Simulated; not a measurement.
Born–Oppenheimer molecular dynamics of H8O4SiSn (14 atoms, charge 0, multiplicity 1). It starts at the highest image of a converged band. Of that band: The profile has 2 maxima (images 4, 7) with wells between them (image 6): this band takes more than one step, which may be the mechanism or a detour left from its start path. Neighbouring images differ by up to 2.6 eV, so the band resolves the path poorly. A vibrational analysis at the climbing image gives one clearly imaginary mode, 1906i cm⁻¹: a first-order saddle point.

All numbers below come from RHF/def2-SVP.

| Quantity | Value |
| --- | --- |
| ensemble | NVE (velocity Verlet) |
| time step | 0.5 fs |
| steps asked | 200 |
| starting velocities drawn for | 300 K |
| seed | 3268 |

Frames 2.5 fs apart, positions in Å, forces in eV/Å.

Velocities at 65 fs (Å/ps):

```
Sn 2.28 4.18 -3.69
O -11.47 -13.87 16.90
H 18.46 -19.63 -20.79
O -11.38 -3.13 -3.28
H -19.40 -21.29 -4.05
O 3.18 -4.03 -5.80
H 4.46 -0.43 13.53
O 6.46 0.48 16.21
H 26.46 6.79 24.22
Si -1.21 -3.91 2.47
H 1.52 10.41 -18.89
H -27.77 -46.64 -15.91
H -19.48 49.91 2.49
H -8.94 -35.95 4.04
```

```xyz
14
Properties=species:S:1:pos:R:3:forces:R:3 time_fs=65 energy_less_start_eV=-1.317 T=1153
Sn 0.199 0.339 -0.002 -2.08 -3.81 -0.96
O -0.632 -0.795 3.034 3.72 -1.65 2.11
H -1.171 -1.403 2.564 -0.21 -0.47 -0.33
O 1.714 -0.620 -0.824 -0.14 -1.31 -1.17
H 1.517 -1.431 -1.331 0.38 1.54 0.80
O -1.262 1.239 -0.881 0.65 1.84 -0.27
H -1.938 0.709 -1.222 -0.94 -0.90 -0.50
O -0.946 -1.280 -0.041 0.93 -1.52 0.45
H -0.440 -2.097 -0.168 -0.83 1.07 0.30
Si 1.290 2.116 0.990 1.94 2.87 1.67
H 2.457 1.869 1.864 0.07 -0.26 -0.24
H 1.692 2.553 -0.383 0.20 0.37 0.33
H 0.493 3.133 1.696 -0.30 -0.01 -0.21
H 0.130 -1.356 3.487 -3.41 2.24 -2.00
14
Properties=species:S:1:pos:R:3:forces:R:3 time_fs=67.5 energy_less_start_eV=-1.432 T=1220
Sn 0.204 0.348 -0.012 -2.28 -3.77 -0.62
O -0.655 -0.833 3.079 -0.32 -0.98 -0.82
H -1.126 -1.454 2.508 0.24 0.94 0.37
O 1.685 -0.631 -0.834 0.34 -0.60 -0.77
H 1.482 -1.433 -1.315 0.20 0.72 0.25
O -1.253 1.232 -0.896 -0.48 1.12 -0.88
H -1.956 0.680 -1.203 0.05 -0.11 -0.01
O -0.928 -1.282 0.001 0.18 -0.27 0.69
H -0.397 -2.054 -0.100 -0.12 -0.29 0.07
Si 1.288 2.110 0.998 0.57 3.99 1.97
H 2.467 1.887 1.813 0.46 -0.28 0.14
H 1.630 2.450 -0.414 0.36 0.61 0.22
H 0.447 3.243 1.688 0.66 -1.23 -0.86
H 0.019 -1.384 3.448 0.15 0.15 0.25
14
Properties=species:S:1:pos:R:3:forces:R:3 time_fs=70 energy_less_start_eV=-1.147 T=1041
Sn 0.208 0.356 -0.021 -2.31 -3.52 -0.30
O -0.680 -0.873 3.121 -3.15 1.57 -2.44
H -1.073 -1.457 2.468 -0.32 0.94 0.07
O 1.658 -0.643 -0.847 1.27 2.05 0.74
H 1.454 -1.408 -1.292 -0.51 -2.04 -1.39
O -1.246 1.230 -0.914 -1.65 0.18 -1.33
H -1.971 0.644 -1.186 1.14 0.80 0.39
O -0.909 -1.284 0.045 -0.45 0.60 0.79
H -0.360 -2.027 -0.027 0.46 -1.20 -0.04
Si 1.288 2.112 1.010 0.36 3.86 1.60
H 2.502 1.889 1.769 0.41 -0.18 0.22
H 1.590 2.383 -0.431 0.44 0.73 0.22
H 0.437 3.285 1.632 0.82 -1.37 -0.72
H -0.061 -1.424 3.433 3.51 -2.42 2.20
14
Properties=species:S:1:pos:R:3:forces:R:3 time_fs=72.5 energy_less_start_eV=-1.269 T=1121
Sn 0.211 0.362 -0.032 -2.22 -3.08 -0.02
O -0.713 -0.910 3.156 3.31 -2.57 1.65
H -1.038 -1.409 2.429 -0.54 -0.02 -0.67
O 1.635 -0.650 -0.859 0.69 -1.28 -1.28
H 1.405 -1.463 -1.329 0.33 1.19 0.49
O -1.244 1.229 -0.937 0.17 1.39 -0.63
H -1.935 0.644 -1.152 -0.72 -0.58 -0.29
O -0.892 -1.285 0.091 0.82 -1.29 0.66
H -0.309 -2.054 0.045 -0.95 0.75 0.10
Si 1.289 2.123 1.026 1.43 2.41 0.75
H 2.559 1.880 1.737 -0.14 -0.01 0.05
H 1.575 2.359 -0.435 0.45 0.71 0.28
H 0.471 3.251 1.536 0.12 -0.31 0.04
H 0.009 -1.559 3.518 -2.76 2.68 -1.15
14
Properties=species:S:1:pos:R:3:forces:R:3 time_fs=75 energy_less_start_eV=-1.428 T=1220
Sn 0.213 0.366 -0.041 -1.99 -2.57 0.14
O -0.737 -0.955 3.195 1.28 -1.58 -0.19
H -1.028 -1.353 2.363 0.24 0.40 0.81
O 1.615 -0.660 -0.875 0.76 -1.32 -1.36
H 1.372 -1.468 -1.348 0.34 1.19 0.51
O -1.241 1.233 -0.963 -0.03 0.85 -0.61
H -1.930 0.618 -1.131 -0.48 -0.26 -0.23
O -0.872 -1.290 0.141 0.18 -0.47 0.75
H -0.302 -2.051 0.122 -0.38 0.10 0.02
Si 1.293 2.138 1.043 2.97 0.15 -0.40
H 2.608 1.871 1.709 -0.59 0.14 0.03
H 1.587 2.377 -0.422 0.41 0.58 0.30
H 0.509 3.203 1.444 -1.19 1.56 1.02
H -0.050 -1.565 3.551 -1.53 1.25 -0.80
14
Properties=species:S:1:pos:R:3:forces:R:3 time_fs=77.5 energy_less_start_eV=-1.271 T=1125
Sn 0.214 0.369 -0.051 -1.74 -2.15 0.15
O -0.757 -1.004 3.233 -4.99 4.31 -3.46
H -1.009 -1.279 2.339 0.38 0.03 1.06
O 1.598 -0.674 -0.895 1.67 1.90 0.54
H 1.352 -1.422 -1.348 -0.64 -2.00 -1.38
O -1.240 1.239 -0.991 -1.34 -0.81 -0.72
H -1.947 0.582 -1.123 0.95 1.14 0.04
O -0.852 -1.297 0.193 -0.93 1.15 0.76
H -0.315 -2.048 0.200 0.71 -1.27 -0.01
Si 1.303 2.154 1.059 2.40 0.27 -0.74
H 2.625 1.870 1.684 -0.51 0.17 0.28
H 1.623 2.429 -0.392 0.33 0.42 0.24
H 0.484 3.235 1.408 -0.88 1.15 1.01
H -0.159 -1.532 3.560 4.57 -4.31 2.24
14
Properties=species:S:1:pos:R:3:forces:R:3 time_fs=80 energy_less_start_eV=-1.594 T=1328
Sn 0.213 0.371 -0.061 -1.59 -1.86 0.14
O -0.790 -1.042 3.262 2.14 -0.89 2.72
H -0.969 -1.206 2.363 0.05 -0.84 -1.08
O 1.587 -0.683 -0.915 0.75 -0.69 -1.10
H 1.307 -1.455 -1.407 0.24 0.68 0.29
O -1.242 1.244 -1.021 0.28 0.14 -0.22
H -1.923 0.601 -1.116 -0.49 -0.07 -0.27
O -0.834 -1.300 0.248 0.31 -0.57 0.74
H -0.300 -2.099 0.278 -0.55 0.78 -0.06
Si 1.318 2.171 1.074 0.33 1.98 -0.70
H 2.613 1.878 1.676 -0.01 0.06 0.69
H 1.679 2.506 -0.348 0.23 0.31 0.16
H 0.413 3.329 1.429 0.56 -0.74 0.46
H -0.099 -1.665 3.645 -2.23 1.72 -1.76
14
Properties=species:S:1:pos:R:3:forces:R:3 time_fs=82.5 energy_less_start_eV=-1.621 T=1347
Sn 0.212 0.371 -0.071 -1.40 -1.62 0.04
O -0.818 -1.081 3.298 1.96 -1.47 0.85
H -0.923 -1.176 2.347 0.19 -0.52 0.65
O 1.579 -0.694 -0.938 0.23 -1.34 -1.58
H 1.271 -1.463 -1.457 0.57 1.45 0.86
O -1.244 1.248 -1.052 1.04 0.35 0.06
H -1.925 0.618 -1.123 -1.04 -0.53 -0.34
O -0.816 -1.305 0.306 0.15 -0.18 0.70
H -0.308 -2.117 0.352 -0.33 0.69 -0.11
Si 1.334 2.191 1.088 -0.67 2.61 -0.75
H 2.600 1.890 1.709 0.25 -0.07 0.91
H 1.749 2.602 -0.294 0.12 0.21 0.12
H 0.370 3.384 1.480 1.16 -1.53 0.18
H -0.130 -1.730 3.650 -2.23 1.94 -1.59
14
Properties=species:S:1:pos:R:3:forces:R:3 time_fs=85 energy_less_start_eV=-1.749 T=1433
Sn 0.211 0.371 -0.081 -1.15 -1.50 -0.08
O -0.841 -1.124 3.337 -3.90 4.24 -3.25
H -0.870 -1.177 2.363 -0.33 -0.06 1.36
O 1.572 -0.709 -0.966 1.12 1.85 0.67
H 1.261 -1.406 -1.470 -0.64 -1.59 -1.24
O -1.242 1.254 -1.083 -0.64 -1.40 0.04
H -1.975 0.617 -1.150 0.86 1.06 -0.12
O -0.797 -1.310 0.367 -0.94 1.98 0.51
H -0.330 -2.104 0.420 0.89 -1.20 -0.06
Si 1.349 2.218 1.100 -0.07 2.03 -0.64
H 2.598 1.899 1.794 -0.19 -0.07 0.62
H 1.827 2.711 -0.233 0.04 0.08 0.15
H 0.393 3.353 1.543 0.84 -1.20 0.18
H -0.257 -1.718 3.580 4.11 -4.22 1.86
14
Properties=species:S:1:pos:R:3:forces:R:3 time_fs=87.5 energy_less_start_eV=-2.199 T=1716
Sn 0.208 0.371 -0.090 -0.94 -1.45 -0.12
O -0.872 -1.157 3.367 1.74 -1.52 1.47
H -0.835 -1.183 2.439 -0.59 0.14 -1.52
O 1.568 -0.719 -0.993 0.15 0.37 -0.40
H 1.226 -1.413 -1.537 0.09 0.03 -0.04
O -1.242 1.255 -1.114 0.32 -0.75 0.26
H -1.987 0.665 -1.185 0.10 0.30 -0.16
O -0.781 -1.309 0.430 0.13 0.40 0.48
H -0.313 -2.140 0.482 -0.08 0.62 -0.21
Si 1.364 2.248 1.110 1.54 0.39 -0.68
H 2.584 1.903 1.915 -0.72 -0.03 0.05
H 1.907 2.825 -0.163 -0.04 -0.02 0.20
H 0.460 3.255 1.618 -0.43 0.16 0.61
H -0.230 -1.866 3.580 -1.28 1.36 0.07
14
Properties=species:S:1:pos:R:3:forces:R:3 time_fs=90 energy_less_start_eV=-2.045 T=1622
Sn 0.206 0.369 -0.100 -0.73 -1.33 -0.18
O -0.900 -1.192 3.400 3.07 -3.18 0.55
H -0.834 -1.181 2.451 -0.60 0.14 -0.13
O 1.565 -0.727 -1.022 -0.85 -0.93 -1.48
H 1.194 -1.425 -1.608 0.85 1.45 1.18
O -1.241 1.253 -1.144 1.82 0.21 0.51
H -1.999 0.729 -1.230 -1.20 -0.75 -0.26
O -0.765 -1.306 0.494 0.44 0.13 0.38
H -0.296 -2.147 0.533 -0.29 1.08 -0.26
Si 1.381 2.280 1.119 2.39 -0.81 -0.70
H 2.530 1.905 2.039 -0.73 -0.08 -0.41
H 1.984 2.937 -0.081 -0.11 -0.07 0.20
H 0.503 3.165 1.731 -1.44 1.12 0.96
H -0.244 -1.969 3.597 -2.61 3.02 -0.36
14
Properties=species:S:1:pos:R:3:forces:R:3 time_fs=92.5 energy_less_start_eV=-2.281 T=1771
Sn 0.203 0.367 -0.110 -0.49 -1.18 -0.22
O -0.917 -1.238 3.435 -2.01 3.27 -2.68
H -0.869 -1.173 2.455 -0.57 -0.06 1.62
O 1.560 -0.737 -1.054 0.13 1.63 0.79
H 1.202 -1.369 -1.626 -0.42 -1.00 -0.93
O -1.234 1.251 -1.172 -0.24 -1.07 0.26
H -2.060 0.762 -1.288 1.00 0.50 0.10
O -0.748 -1.301 0.560 -0.58 2.35 0.18
H -0.288 -2.105 0.569 0.85 -1.00 -0.21
Si 1.404 2.309 1.127 0.72 -0.09 0.48
H 2.434 1.902 2.140 -0.23 -0.24 -0.52
H 2.055 3.046 0.012 -0.15 -0.05 0.13
H 0.471 3.131 1.893 -0.45 0.19 -0.15
H -0.383 -1.929 3.600 2.44 -3.25 1.14
```

Of the whole run (100 fs, mean temperature of the second half 1392 K): The conserved energy stayed within 0.68 meV per atom of its start (net change -0.24 meV per atom), so the integration is sound. The kinetic energy rose, since the run started high on the potential surface and went downhill. It ends in pieces (H2O + H6O3SiSn), so much of that is their flight and rotation, not heat. A run of 0.1 ps of so small a system gives no equilibrium averages. The orbitals stay closed-shell, which can raise the energy where a bond breaks towards radicals; this wasn't checked here.

Run time: 5.6 min on 4 threads of Arm Neoverse V2 (shared host), peak memory 0.4 GiB.
